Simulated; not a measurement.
All-electron atom: Mn9+ in [Ne] 3s2 3p4.

Method: scalar-relativistic Kohn-Sham, BP86, spin-polarised, spherical densities, finite nucleus; open shells are filled with parallel spins first; Fermi nuclear charge, rms radius 3.7057 fm; computed with a radial shooting solver on a logarithmic mesh with Libxc functionals.

Energy parts (Ry):
part                       energy
total                 -2257.82394
kinetic                2284.14798
electron-nucleus      -5131.96934
Hartree                 681.86560
exchange-correlation    -91.86819

Orbitals (lengths in bohr, moments of r in powers of bohr):
| orbital | occ. | eigenvalue (Ry) | <r> |
|---|---|---|---|
| 1s up | 1 | -488.8486 | 0.06090 |
| 1s down | 1 | -488.7595 | 0.06089 |
| 2s up | 1 | -70.66417 | 0.2783 |
| 2s down | 1 | -70.59244 | 0.2782 |
| 2p up | 3 | -62.36547 | 0.2459 |
| 2p down | 3 | -62.26198 | 0.2459 |
| 3s up | 1 | -20.09101 | 0.7656 |
| 3s down | 1 | -19.73883 | 0.7682 |
| 3p up | 3 | -17.64591 | 0.7735 |
| 3p down | 1 | -17.30071 | 0.7769 |
| 3d up | 0 | -13.91422 | 0.7520 |
| 3d down | 0 | -13.60881 | 0.7545 |
| 4s up | 0 | -8.73087 | 1.608 |
| 4s down | 0 | -8.63371 | 1.623 |
| 4p up | 0 | -7.88006 | 1.678 |
| 4p down | 0 | -7.79246 | 1.695 |

The highest occupied level is 3p down at -235.39 eV. The density falls to 0.001 e/bohr^3 at r = 1.91 bohr. The electron density at the nucleus is 1.331e+04 e/bohr^3 (large components only). For comparison, the ionisation energy in NIST's Atomic Spectra Database is 248.6 eV (semi-empirical). In exact Kohn-Sham theory the highest level is minus the ionisation energy, but local and semilocal functionals leave it too shallow, through self-interaction and a potential that decays too fast; potentials with the right tail come closer.

Cost: the run behind this took 0.19 s on one thread of Arm Neoverse N1. The host was shared, so the time is rough.
